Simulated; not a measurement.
Pulling on the Si1–H2 bond in BrHSi (SMILES [SiH]Br) (multiplicity 1 held, fragments rigid). Energies count from the point at 1.524 Å.
Geometry at that point (charge 0, multiplicity 1):
```csv
atom,x (Å),y (Å),z (Å)
Si,-0.8967,-0.7610,1.0622
H,-1.8925,-1.2293,0.0078
Br,0.4128,0.3395,-0.4251
```

Restricted levels (R-, RO-) in cc, def2 and unpolarised 6-31G sets keep to the state of the molecule at rest. U- levels take the lowest unrestricted solution at each point, which mixes spins at long bonds. Active spaces are followed from a long bond inwards. Curves can end on different states.

Frozen-core correlation. Filled d and f shells under p-block atoms count as core.

Programs: an electronic-structure code. Values without a source in brackets are computed.

```json
[
 {"level": "U-HF/def2-TZVPP", "energy at R = 4.877 Å (kJ/mol)": "236.7"},
 {"level": "U-PBE/def2-TZVPP", "energy at R = 4.877 Å (kJ/mol)": "301.5"},
 {"level": "U-wB97X-V/def2-TZVPP", "energy at R = 4.877 Å (kJ/mol)": "318.6"},
 {"level": "U-MP2/def2-TZVPP", "energy at R = 4.877 Å (kJ/mol)": "287.7"},
 {"level": "R-SCS-MP2/def2-TZVPP", "energy at R = 4.877 Å (kJ/mol)": "___"},
 {"level": "R-CCSD/def2-TZVPP", "energy at R = 4.877 Å (kJ/mol)": "363.8"},
 {"level": "U-CCSD/def2-TZVPP", "energy at R = 4.877 Å (kJ/mol)": "313.2"},
 {"level": "R-CCSD(T)/def2-TZVPP", "energy at R = 4.877 Å (kJ/mol)": "230.5"},
 {"level": "SC-NEVPT2 on CASSCF(2,2)/def2-TZVPP", "energy at R = 4.877 Å (kJ/mol)": "___"}
]
```

At this distance restricted coupled cluster has broken down: R-CCSD ends too high and R-CCSD(T) falls too low, which is a failure of the method on a closed-shell reference and not the bond's true energy.

### Question
Some entries are withheld; supply them.

### Answer

- R-SCS-MP2/def2-TZVPP, energy at R = 4.877 Å (kJ/mol): 420.3
- SC-NEVPT2 on CASSCF(2,2)/def2-TZVPP, energy at R = 4.877 Å (kJ/mol): 293.9

Doubts at one or more of the structures used: a spin-contaminated determinant (U-HF/def2-TZVPP, U-PBE/def2-TZVPP, U-wB97X-V/def2-TZVPP, U-MP2/def2-TZVPP, U-CCSD/def2-TZVPP); a restricted determinant that unrestricted orbitals would lower (R-SCS-MP2/def2-TZVPP, R-CCSD/def2-TZVPP, R-CCSD(T)/def2-TZVPP); other coupled-cluster roots lie near (R-CCSD/def2-TZVPP, R-CCSD(T)/def2-TZVPP); T1 above 0.05 (R-CCSD/def2-TZVPP, U-CCSD/def2-TZVPP, R-CCSD(T)/def2-TZVPP).
